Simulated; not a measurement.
A geometry optimisation was started from the structure below. Hf(OH)3 (intended: SMILES [OH][Hf]([OH])[OH]), torsions set: O2-Hf1-O4-H5 = 90 deg, O4-Hf1-O2-H3 = 60 deg.

```xyz
7

Hf    -0.0672    -0.0848     0.1697
O      1.4166    -0.1642    -0.9537
H      1.6558    -1.0157    -1.3398
O     -0.5709    -0.8775     1.7734
H     -0.3421    -0.4433     2.6031
O     -1.1895     1.1135    -0.7014
H     -0.9028     1.4719    -1.5512
```
Charge 0, spin multiplicity 2.

Method: PBE0/def2-TZVP with def2 ECPs, unrestricted.

After 11 energy evaluations the energy has fallen by 25.1 kcal/mol and the intended bonding is kept. The bent Hf–O–H groups open to nearly linear, so the hydrogens move away from the metal (non-bonded Hf1···H7: 2.47 → 2.87 Å). The end point (C3h): minimum.

Final geometry:
```xyz
7

Hf     0.0004     0.0002     0.0000
O      1.4902    -0.7474    -0.9614
H      2.2531    -1.1930    -1.3127
O     -0.3399    -0.5370     1.8162
H     -0.6232    -0.7092     2.7073
O     -1.1499     1.2844    -0.8548
H     -1.6309     1.9018    -1.3946
```

At the end point <S²> = 0.75. Spin–orbit coupling is left out, which matters for heavy atoms. The multiplicity was held at 2; other spin states were not compared, and one may lie lower. Bonds are judged by distance (1.2 times the sum of covalent radii, 1.32 for bridging hydrogen, 1.5 where pieces are held stiffly; atoms across a flat four-ring of two O, N, S or halogen bridges, and doubly bridged s-block atoms, are not joined).
